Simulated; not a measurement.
`[I][SnH]([I])[I]` + `C[SiH](I)C=N` → `[I][Sn]([I])([I])[I]` + `C[SiH2]C=N`  (redistribution)

Calculated with an electronic-structure code (gas phase, PBE0-D4/def2-TZVP geometries, no zero-point term in ΔE). CCSD(T)/CBS is the MP2 limit (def2-TZVPP, def2-QZVPP) plus CCSD(T) − MP2 in def2-TZVPP, frozen cores. Functionals use def2-TZVPP. B3LYP here is the variant with VWN-RPA as its local correlation; programs differ in this. Elements past krypton have def2 core potentials. For I, Sn outer-core shells are correlated without core-valence functions, which leaves a few kJ/mol of doubt a bond. One conformer a species, not always the lowest.

CCSD(T)/CBS gives -4.1 kcal/mol.

Problem. Another level gave -3.0 kcal/mol. Which?
A. B3LYP-D4/def2-TZVPP
B. LC-ωPBE/def2-TZVPP
C. BHLYP/def2-TZVPP
D. B97M-V/def2-TZVPP

Solution. C. BHLYP -3.0, B3LYP-D4 -5.0, B97M-V -1.9, LC-ωPBE -0.8 kcal/mol.

Largest T1 diagnostic among the species: 0.012.

From PBE to PBE0 (25 % exact exchange), in def2-TZVPP and without D4, ΔE moves by +0.8 kcal/mol. The D4 term adds −1.0 kcal/mol with B3LYP and −0.6 kcal/mol with PBE0; it sums over pairs of atoms, weighted by their polarisabilities, and B3LYP, whose exchange is more repulsive, gets the larger term. Leaving LDA and LC-ωPBE aside and taking each functional with its dispersion term where it has one, the values, not all of them listed here, spread over 4.0 kcal/mol, from BLYP-D4 to B97M-V. LDA lies +1.8 kcal/mol from PBE without D4.

CCSD(T)/CBS has its own doubt, a few kJ/mol and more with outer-core shells, so smaller differences from it don't rank the levels.

Wall-clock times of runs on species here (5 to 11 atoms): BLYP-D4/def2-TZVPP single point (4 runs), 2.1 to 6.5 s each on 2 to 4 threads; CCSD(T)/def2-TZVPP single point (4 runs), 16 s to 7.7 min each on 2 to 4 threads, plus one NVIDIA H100 GPU for one of the runs. They ran on various AMD EPYC, Arm Neoverse and Intel Xeon processors. The hosts and some GPUs were shared, and the program was a development build.
